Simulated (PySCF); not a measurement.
Species: `C[Si@@H](S)N([SiH3])[SiH3]`. The columns A, B, C and D hold Mulliken, IAO, Hirshfeld and ESP-fitted charges (e) of one PBE0/pcSseg-1 density (PySCF), in a shuffled order. Coordinates in Å (GFN2-xTB); the density's dipole moment is (-1.22, 0.50, -0.95) D.

| atom | x | y | z | A | B | C | D |
| --- | --- | --- | --- | --- | --- | --- | --- |
| C1 | 1.890 | -0.203 | -1.390 | -0.734 | -0.457 | -0.213 | -0.620 |
| Si2 | 0.765 | -0.930 | -0.056 | +0.954 | +0.636 | +0.373 | +0.808 |
| S3 | 1.955 | -1.099 | 1.735 | -0.347 | -0.437 | -0.150 | -0.385 |
| N4 | -0.628 | 0.061 | 0.277 | -1.033 | -0.532 | -0.348 | -1.082 |
| Si5 | -0.424 | 1.720 | 0.803 | +0.724 | +0.494 | +0.339 | +0.609 |
| Si6 | -2.205 | -0.465 | -0.256 | +0.739 | +0.453 | +0.347 | +0.637 |
| H7 | 1.403 | -0.222 | -2.360 | +0.163 | +0.111 | +0.048 | +0.146 |
| H8 | 2.147 | 0.829 | -1.165 | +0.161 | +0.122 | +0.046 | +0.154 |
| H9 | 2.814 | -0.766 | -1.467 | +0.166 | +0.147 | +0.047 | +0.149 |
| H10 | 0.297 | -2.276 | -0.377 | -0.135 | -0.146 | -0.081 | -0.062 |
| H11 | 0.942 | -1.254 | 2.570 | +0.106 | +0.214 | +0.057 | +0.154 |
| H12 | -1.465 | 1.977 | 1.796 | -0.125 | -0.104 | -0.076 | -0.084 |
| H13 | -0.561 | 2.613 | -0.352 | -0.141 | -0.113 | -0.082 | -0.085 |
| H14 | 0.905 | 1.846 | 1.394 | -0.108 | -0.103 | -0.077 | -0.069 |
| H15 | -2.295 | -1.900 | 0.005 | -0.123 | -0.092 | -0.075 | -0.086 |
| H16 | -2.353 | -0.196 | -1.689 | -0.144 | -0.098 | -0.083 | -0.087 |
| H17 | -3.193 | 0.275 | 0.524 | -0.123 | -0.092 | -0.073 | -0.098 |

Task: Which column most likely holds the ESP-fitted charges?

Result: B. Σ q r misses the density's dipole by 0.08 D (B), 0.54 D (A), 0.76 D (D), 1.12 D (C). Charges fitted to the outside potential are the only set here that is tied to the molecule's multipoles.

Task: And the Hirshfeld charges?

Result: C. The mean sizes are 0.148 e (C), 0.256 e (B), 0.313 e (D), 0.354 e (A), and Hirshfeld charges are commonly the smallest of these schemes.

As computed, A = IAO, B = ESP-fitted, C = Hirshfeld, D = Mulliken. Hydrogens on carbon: IAO +0.16 to +0.17, ESP-fitted +0.11 to +0.15, Hirshfeld +0.05 to +0.05, Mulliken +0.15 to +0.15 e.

The ESP scheme fits charges at the nuclei, held to the total charge, to the electrostatic potential on points at 1.4 to 2.0 times the van der Waals radii. The Hirshfeld scheme weights the molecular density at each point by an atom's share of the summed free-atom densities.

One conformer (not necessarily the lowest) at the GFN2-xTB geometry, without solvent, vibrations or thermal averaging.

Conformer computed: `[CH3:1][Si@@H:2]([SH:3])[N:4]([SiH3:5])[SiH3:6]`: C1–Si2–N4–Si5 -58°, H–S3–Si2–C1 164°.

Time and hardware: the PBE0/pcSseg-1 NMR shielding run behind this (17 atoms in its input) took 1.8 min of wall time on one thread of Intel Xeon at 2.5 GHz, with a peak memory of 0.89 GiB. The host was shared, so the time is rough.
